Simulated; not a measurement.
`Cl[SiH2]B1CN1` → `B1CN1` + `[SiH]Cl` at 600 K and 1 bar (silylene formation by 1,1-elimination).

Computed with an electronic-structure code on PBE0-D4/def2-TZVP structures; ΔE is electronic, products minus reactants. CCSD(T)/CBS adds triple-zeta CCSD(T) − MP2 to the extrapolated MP2 energy (def2 sets, frozen cores). This one scheme is used for every species. Each species was taken in one conformer, which may not be the lowest.

```json
{"species": "`Cl[SiH2]B1CN1`", "CCSD(T)/CBS energy (Eh)": "-869.43207", "H − E (kJ/mol)": "231.2", "S (J/(mol·K))": "446.8"}
{"species": "`B1CN1`", "CCSD(T)/CBS energy (Eh)": "-119.91915", "H − E (kJ/mol)": "176.3", "S (J/(mol·K))": "306.2"}
{"species": "`[SiH]Cl`", "CCSD(T)/CBS energy (Eh)": "-749.43948", "H − E (kJ/mol)": "44.3", "S (J/(mol·K))": "282.6"}
```

H − E and S are ideal-gas, rigid-rotor, harmonic terms from PBE0-D4/def2-TZVP, for one conformer and one mirror image of each species. 1 Eh = 2625.50 kJ/mol, R = 8.31446 J/(mol·K).

**Question.** By hand: ΔE, ΔH, ΔS and ΔG.

**Answer.** ΔE = (-119.91915) + (-749.43948) − (-869.43207) = 0.07344 Eh = 192.8 kJ/mol. Δ(H − E) = 176.3 + 44.3 − 231.2 = -10.6, so ΔH = 182.2 kJ/mol. ΔS = 306.2 + 282.6 − 446.8 = 142.0 J/(mol·K). ΔG = 182.2 − 600 × (142.0)/1000 = 97.0 kJ/mol.

**Question.** By hand: the equilibrium constant, and the temperature at which ΔG would vanish if ΔH and ΔS stayed fixed.

**Answer.** log₁₀ K = −ΔG/(RT ln 10) = -8.4. ΔG = 0 at ΔH/ΔS = 1283 K.

The number of gas molecules changes by +1, which sets the sign of ΔS. A doubt of 5 kJ/mol in ΔE shifts log₁₀ K by 0.4 here. Other conformers and mirror images would add mixing entropy, several J/(mol·K) or more a flexible species. Modes under 60 cm⁻¹, often nearly free rotors, make the harmonic entropy too high. These are equilibria of isolated gas molecules and say nothing of rates. Largest T1 diagnostic: 0.013 (customary marks: 0.02 for closed shells, 0.045 for open ones).

Wall-clock times of runs on species here (3 to 10 atoms): PBE0-D4/def2-TZVP relaxation (3 runs), 5.5 to 24 s each; PBE0-D4/def2-TZVP vibrational analysis (3 runs), 11 s to 2.3 min each. They ran on 2 to 4 threads of Arm Neoverse V1 or Intel Xeon Platinum 8581C (where recorded). Some hosts were shared, and the program was a development build.
